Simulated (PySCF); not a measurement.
**Th⁷⁵⁺: ionisation energy**

Th⁷⁵⁺ [Ne] 3s2 3p3 (4S) → Th⁷⁶⁺ [Ne] 3s2 3p2 (3P), as a difference of total energies. All numbers are calculated (PySCF 2.14, the spin-free X2C one-electron Hamiltonian (Gaussian nucleus), in an even-tempered Gaussian basis (16 s from 26 bohr⁻², ratio 2.5; 12 p from 34 bohr⁻², ratio 2.5; 4 d from 130 bohr⁻², ratio 2.7; 4 f from 190 bohr⁻², ratio 2.7)). Correlated levels: outer shells: 1s2 frozen; virtual orbitals above 40 to 60 times the deepest correlated orbital energy dropped. The calculations carry no spin-orbit coupling.

```
                method  ionisation energy (eV)
                   UHF                  9999.9
                   LDA                  9998.3
                   PBE                 10000.1
                  PBE0                 10000.5
                r2SCAN                 10002.3
                 M06-L                 10001.1
                 TPSSh                 10000.7
    MP2 (outer shells)                 10000.7
SCS-MP2 (outer shells)                 10000.4
```

Spin-orbit coupling is strong in these open shells (close to jj coupling). The scalar numbers leave it out and a first-order estimate fails, so it can dominate the gap to the real levels.

The ground level that NIST lists for one species does not belong to the high-spin term computed here, so part of any gap is the choice of state.

Breit and QED terms and the two-electron picture change are absent.

For comparison: 9690 ± 100 eV (theoretical estimate listed by NIST; NIST Atomic Spectra Database, ionization energies).
